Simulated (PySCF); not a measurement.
Species: C₅H₈N₂O₂Si.
Atom-mapped SMILES: `[CH3:1][O:2][C:3](=[O:4])[c:5]1[cH:6][n:7][cH:8][n:9]1[SiH3:10]` (hydrogens: H11, H12, H13 on C1; H14 on C6; H15 on C8; H16, H17, H18 on Si10)

Cartesian coordinates in Å at the PBE0-D3(BJ)/def2-SVP level; atoms count from 1:
```
atom  x, y, z in Å
C1     3.1874    0.6205    0.1796
O2     2.1132   -0.2981    0.0655
C3     0.8954    0.2296    0.0586
O4     0.6720    1.4230    0.1428
C5    -0.1719   -0.7462   -0.0603
C6    -0.2280   -2.1217   -0.1737
N7    -1.5203   -2.5284   -0.2555
C8    -2.2361   -1.4255   -0.1935
N9    -1.4809   -0.2995   -0.0735
Si10  -2.0585    1.4063    0.0198
H11    3.1790    1.3368   -0.6548
H12    3.1208    1.1833    1.1221
H13    4.1045    0.0217    0.1583
H14    0.6093   -2.8180   -0.1983
H15   -3.3253   -1.3838   -0.2315
H16   -1.6193    2.1939   -1.1573
H17   -1.7295    2.0248    1.3266
H18   -3.5369    1.1990   -0.0600
```

Computed with PySCF 2.14.0, density-fitted response routines, TDDFT CAM-B3LYP/def2-SVPD, vertical, gas phase, core orbitals frozen in the response.

Ground-to-excited transition dipoles (e·a0, same axes as the geometry; the sign carries no meaning), for the states with f of 0.002 or more among the lowest 9:

| state | E (hartree) | μx | μy | μz |
| --- | --- | --- | --- | --- |
| S1 | 0.1983 | 1.081 | 1.105 | 0.130 |
| S4 | 0.2336 | 0.291 | -0.414 | -0.018 |
| S5 | 0.2448 | -0.005 | -0.004 | 0.111 |
| S6 | 0.2607 | -0.010 | -0.017 | 0.194 |
| S7 | 0.2664 | -0.474 | 0.391 | 0.016 |
| S8 | 0.2742 | -0.044 | 0.009 | 0.137 |
| S9 | 0.2754 | 0.922 | -0.478 | 0.011 |

Q: What oscillator strength does each state have?

A: f = (2/3) ΔE |μ|² with ΔE in hartree (27.2114 eV).

| state | \|μ\|² (au) | \|μ\| (D) | f |
| --- | --- | --- | --- |
| S1 | 2.407 | 3.94 | 0.318 |
| S4 | 0.257 | 1.29 | 0.040 |
| S5 | 0.012 | 0.28 | 0.002 |
| S6 | 0.038 | 0.50 | 0.007 |
| S7 | 0.378 | 1.56 | 0.067 |
| S8 | 0.021 | 0.37 | 0.004 |
| S9 | 1.079 | 2.64 | 0.198 |

Q: What angle do the transition dipoles of S4 and S9 make?

A: |cos θ| = |μa·μb| / (|μa| |μb|) = 0.89, so θ ≈ 28° (taken between 0 and 90°, since the signs are arbitrary).

Q: How is the summed strength of these states shared among x, y and z?

A: (2/3) Σ ΔE μα² gives 0.364 for x, 0.257 for y and 0.014 for z, 0.636 in all.

Q: What peak molar absorption coefficient would the strongest computed level give as a lone Gaussian band 0.3 eV wide at half height?

A: ε(max) = 2.175×10⁸ f / FWHM, with the width in cm⁻¹. S1: 2.175×10⁸ × 0.3182 / 2420 ≈ 29000 L mol⁻¹ cm⁻¹.

All these states lie below the vertical ionisation energy of 9.08 eV (ΔSCF).

One conformer stands for the species.

Cost: the TDDFT CAM-B3LYP/def2-SVPD run behind this (18 atoms in its input) took 5.3 min (wall time) on one thread of Arm Neoverse V2, with a peak memory of 1.4 GiB. The host was shared with other jobs, which can slow a run.
